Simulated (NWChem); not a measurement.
```json
[
 {"": "A", "SMILES": "Cl[Si]([SiH3])(Cl)O", "formula": "Si2H4OCl2", "geometry optimised at": "PBE-D3(BJ)/def2-SVP"},
 {"": "B", "SMILES": "[SiH3][MgH]", "formula": "MgSiH4", "geometry optimised at": "PBE-D3(BJ)/def2-SVP"},
 {"": "C", "SMILES": "CSCC=O", "formula": "C3H6OS", "geometry optimised at": "PBE0/def2-SVP"},
 {"": "D", "SMILES": "CNBF", "formula": "CH5BFN", "geometry optimised at": "B3LYP/6-31G* (spherical d)"}
]
```

Question: Rank by dipole moment, lowest first, as NWChem gives it at Hartree-Fock/6-31+G*. Flexible species stand in one conformer each, which need not be the lowest.

Answer: B (0.78 D), A (1.04 D), C (1.69 D), D (2.56 D)
